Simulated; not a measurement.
Relaxation of a periodic cell of 36 atoms, PH3C32 (surface graphene monolayer, adsorbate PH3), to a largest force component of 0.03 eV/Å in at most 60 steps.

Level of theory: DFT PBE, scalar-relativistic, plane waves, PAW. Settings: PAW set soft_1, cutoff 420 eV, k mesh 2x2x1, gaussian smearing 0.02 eV, no spin polarisation.

```xyz
36
Lattice="9.8640 0.0000 0.0000 -4.9320 8.5425 0.0000 0.0000 0.0000 11.0000" Properties=species:S:1:pos:R:3:forces:R:3
C 0.000 0.000 1.000 0.29 0.45 -0.03
C 1.233 0.712 1.000 -0.57 -0.16 0.05
C -1.233 2.136 1.000 0.38 -0.61 0.01
C 0.000 2.847 1.000 -0.05 0.00 0.07
C -2.466 4.271 1.000 -1.00 -1.90 -3.14
C -1.233 4.983 1.000 1.11 -2.20 -2.09
C -3.699 6.407 1.000 -1.65 0.77 -1.80
C -2.466 7.119 1.000 -0.61 2.15 -2.89
C 2.466 0.000 1.000 0.00 -0.64 0.14
C 3.699 0.712 1.000 0.24 0.60 0.00
C 1.233 2.136 1.000 0.25 0.14 0.00
C 2.466 2.847 1.000 -0.10 -0.04 0.00
C 0.000 4.271 1.000 -0.04 -0.16 0.10
C 1.233 4.983 1.000 0.55 -0.38 0.01
C -1.233 6.407 1.000 -0.63 1.94 -2.76
C 0.000 7.119 1.000 0.83 0.72 -0.19
C 4.932 0.000 1.000 -0.10 -0.21 0.03
C 6.165 0.712 1.000 0.23 -0.11 0.00
C 3.699 2.136 1.000 -0.03 -0.35 -0.01
C 4.932 2.847 1.000 0.16 -0.15 -0.02
C 2.466 4.271 1.000 -0.52 -0.04 -0.01
C 3.699 4.983 1.000 0.14 0.46 -0.01
C 1.233 6.407 1.000 0.10 0.30 0.02
C 2.466 7.119 1.000 -0.26 0.07 -0.01
C 7.398 0.000 1.000 -0.29 0.03 -0.01
C 8.631 0.712 1.000 0.03 0.42 0.01
C 6.165 2.136 1.000 -0.49 0.09 0.06
C 7.398 2.847 1.000 -0.04 0.88 0.02
C 4.932 4.271 1.000 0.04 -0.09 0.20
C 6.165 4.983 1.000 -0.34 -0.28 -0.41
C 3.699 6.407 1.000 -0.13 -0.59 0.01
C 4.932 7.119 1.000 0.76 -0.23 0.02
P -1.997 5.748 2.580 1.72 -0.98 5.24
H -2.194 4.342 2.793 -0.03 0.40 2.65
H -0.681 6.281 2.793 -0.27 -0.21 2.62
H -3.117 6.622 2.793 0.29 -0.07 2.11
```

Where does it end, and by what steps?

The run converged. The force dipped under the threshold on the way, but the program's further checks kept it going. Limits of this set-up: coarse k mesh, slab without dipole correction, no dispersion correction for a molecule that may bind weakly. After 19 steps the energy has fallen by 8.531 eV; H36 moved furthest, 3.18 Å. Parted: C6–P33 (1.91 → 4.32 Å), C15–P33 (1.87 → 4.33 Å).

```
step  energy less start (eV)  largest force component (eV/Å)  accepted
   0                  0.0000                           5.244       yes
   1                 -2.2906                           3.172       yes
   2                 -3.7005                           2.612       yes
   3                 -4.8489                           2.626       yes
   4                 -5.9466                           1.185       yes
   5                 -6.7332                           1.101       yes
   6                 -7.2523                           0.910       yes
   7                 -7.6499                           0.678       yes
   8                 -7.9395                           0.356       yes
   9                 -8.1607                           0.250       yes
  10                 -8.3065                           0.290       yes
  11                 -8.4034                           0.222       yes
  12                 -8.4633                           0.113       yes
  13                 -8.4975                           0.111       yes
  14                 -8.5157                           0.253       yes
  15                 -8.5253                           0.114       yes
  16                 -8.5291                           0.091       yes
  17                 -8.5302                           0.046       yes
  18                 -8.5305                           0.006       yes
  19                 -8.5306                           0.004       yes
```

```xyz
36
Lattice="9.8640 0.0000 0.0000 -4.9320 8.5425 0.0000 0.0000 0.0000 11.0000" Properties=species:S:1:pos:R:3
C -0.006 -0.001 0.687
C 1.227 0.711 0.687
C -1.239 2.135 0.688
C -0.006 2.847 0.688
C -2.472 4.271 0.687
C -1.239 4.983 0.687
C -3.705 6.406 0.686
C -2.472 7.118 0.687
C 2.460 -0.001 0.687
C 3.693 0.711 0.688
C 1.227 2.135 0.688
C 2.460 2.847 0.688
C -0.006 4.271 0.688
C 1.227 4.983 0.688
C -1.239 6.406 0.687
C -0.006 7.118 0.688
C 4.926 -0.001 0.688
C 6.159 0.711 0.688
C 3.693 2.135 0.688
C 4.926 2.847 0.687
C 2.460 4.271 0.688
C 3.693 4.983 0.687
C 1.227 6.406 0.688
C 2.460 7.118 0.688
C 7.392 -0.001 0.688
C 8.625 0.711 0.688
C 6.159 2.135 0.687
C 7.392 2.847 0.687
C 4.926 4.271 0.687
C 6.159 4.983 0.686
C 3.693 6.406 0.687
C 4.926 7.118 0.687
P -2.347 5.687 4.808
H -1.915 4.619 5.655
H -1.007 6.132 4.582
H -2.519 6.574 5.916
```

Whether the end is a true minimum wasn't checked by a vibrational analysis.

The run took 3.4 min on 2 threads of Arm Neoverse V2 (shared host), peak memory 1.6 GiB.
